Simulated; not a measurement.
Born–Oppenheimer molecular dynamics of BF2H3O (7 atoms, charge 0, multiplicity 1). It starts at the highest image of a converged band. Of that band: Neighbouring images differ by up to 1.3 eV, so the band resolves the path poorly. A vibrational analysis at the climbing image gives one clearly imaginary mode, 1223i cm⁻¹: a first-order saddle point.

Computed with RKS PBE/def2-SVP.

```json
{"ensemble": "NVE (velocity Verlet)", "time step": "0.5 fs", "steps asked": "200", "starting velocities drawn for": "300 K", "seed": "10558"}
```

First frame:

```xyz
7
Properties=species:S:1:pos:R:3
B 0.015 0.168 0.133
O 0.017 0.035 1.687
H -0.895 -0.186 1.968
F 1.140 -0.308 -0.429
F -1.181 -0.181 -0.406
H 0.094 1.564 0.188
H 0.021 1.189 1.186
```

Q: What does the run give?

A: The run went to its last step.

```yaml
steps_done: 200
time_covered: 100 fs
mean_temperature_over_the_second_half: 2198 K
spread_of_the_potential_energy_over_the_second_half: 23.9 meV per atom
mean_potential_energy_of_the_second_half_above_the_start: -175.2 meV per atom
```

The conserved energy stayed within 0.21 meV per atom of its start (net change 0.14 meV per atom), so the integration is sound. The kinetic energy rose, since the run started high on the potential surface and went downhill. It ends in pieces (BF2HO + H2), so much of that is their flight and rotation, not heat. A run of 0.1 ps of so small a system gives no equilibrium averages. The orbitals stay closed-shell, which can raise the energy where a bond breaks towards radicals; this wasn't checked here.

Q: What happens to the structure?

A: Between its relaxed ends the band would form B1–H6, O2–H7 and break H6–H7. These pairs go: B1–H6 1.40 → 9.73 Å, O2–H7 1.26 → 11.25 Å, H6–H7 1.07 → 0.77 Å. In the last frame they stand as before the step (other bonds may differ from the relaxed reactants and products). It ends as BF2HO + H2. Pairs count as bonded within 1.25 times the sum of covalent radii (0.12 Å more for H–H). The details hang on the random start.

Q: How do temperature and energy run in time?

A: 
| time (fs) | T (K) | potential energy less start (eV) | conserved less start (meV/atom) |
| --- | --- | --- | --- |
| 0 | 300 | 0.000 | 0.00 |
| 5 | 227 | 0.048 | 0.11 |
| 10 | 705 | -0.261 | 0.11 |
| 15 | 1804 | -0.971 | 0.07 |
| 20 | 2487 | -1.413 | 0.13 |
| 25 | 2531 | -1.441 | 0.10 |
| 30 | 2125 | -1.179 | 0.06 |
| 35 | 1870 | -1.014 | 0.07 |
| 40 | 2072 | -1.145 | 0.04 |
| 45 | 2415 | -1.367 | 0.00 |
| 50 | 2520 | -1.434 | 0.04 |
| 55 | 2119 | -1.175 | 0.13 |
| 60 | 1794 | -0.964 | 0.18 |
| 65 | 1989 | -1.091 | 0.13 |
| 70 | 2455 | -1.392 | 0.06 |
| 75 | 2583 | -1.476 | -0.03 |
| 80 | 1990 | -1.092 | 0.05 |
| 85 | 1941 | -1.061 | 0.03 |
| 90 | 2188 | -1.220 | 0.04 |
| 95 | 2447 | -1.387 | 0.11 |
| 100 | 2336 | -1.315 | 0.14 |

The run took 4.2 min on 1 thread of Arm Neoverse V1, with other jobs on the host, peak memory 0.11 GiB.
